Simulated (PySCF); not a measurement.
closo-carboranes with the two carbons farthest apart: computed trends

3 gas-phase species were relaxed and their properties computed with PBE0-D3(BJ)/def2-SVP (PySCF). The same level gave the geometry. Delta-SCF ions had no search for a lower state. Excitations are Tamm–Dancoff values on a coarser integration grid. The basis has no diffuse functions, so Rydberg states are missing or too high.

Orbital energies are measured against the vacuum level. The ionisation energy is E(N − 1) − E(N) at the parent's geometry. Excitations are measured from the ground state at its geometry.

A: closo-1,5-C2B3H5 (10 atoms, charge 0, multiplicity 1)
B: closo-1,10-C2B8H10 (20 atoms, charge 0, multiplicity 1)
C: closo-1,12-C2B10H12 (24 atoms, charge 0, multiplicity 1)

| species | HOMO (eV) | LUMO (eV) | HOMO–LUMO gap (eV) | vertical ionisation energy (Delta-SCF) (eV) | S1 excitation (TDA) (eV) | dipole moment (D) |
|---|---|---|---|---|---|---|
| A | -8.74 | -0.39 | 8.35 | 10.96 | 6.36 | 0.00 |
| B | -8.87 | -1.19 | 7.68 | 10.62 | 6.39 | 0.00 |
| C | -9.15 | -0.10 | 9.05 | 10.83 | 7.75 | 0.00 |

The HOMO runs from -9.15 eV (C) to -8.74 eV (A), a spread of 0.41 eV. The LUMO runs from -1.19 eV (B) to -0.10 eV (C), a spread of 1.09 eV. The HOMO–LUMO gap runs from 7.68 eV (B) to 9.05 eV (C), a spread of 1.37 eV. The vertical ionisation energy (Delta-SCF) runs from 10.62 eV (B) to 10.96 eV (A), a spread of 0.34 eV. The S1 excitation (TDA) runs from 6.36 eV (A) to 7.75 eV (C), a spread of 1.39 eV. The vertical ionisation energy (Delta-SCF) plus ε(HOMO) averages 1.88 eV, a measure of how far orbital energies of this functional are from removal energies.

PBE-D3(BJ)/def2-SVP // PBE0-D3(BJ)/def2-SVP (PySCF) minus the first level at the same geometries, species by species (eV):

```csv
species,HOMO–LUMO gap,S1 excitation (TDA)
A,-2.21,-0.19
B,-1.98,-0.46
C,-2.17,-0.77
```

The mean shift of the HOMO–LUMO gap is -2.12 eV. The mean shift of the S1 excitation (TDA) is -0.47 eV.

Limits: lone species in the gas phase, one start for each with no search for lower structures at the DFT level, no frequency check at the DFT level, no zero-point, thermal or spin–orbit terms unless named.

Codes: PySCF.
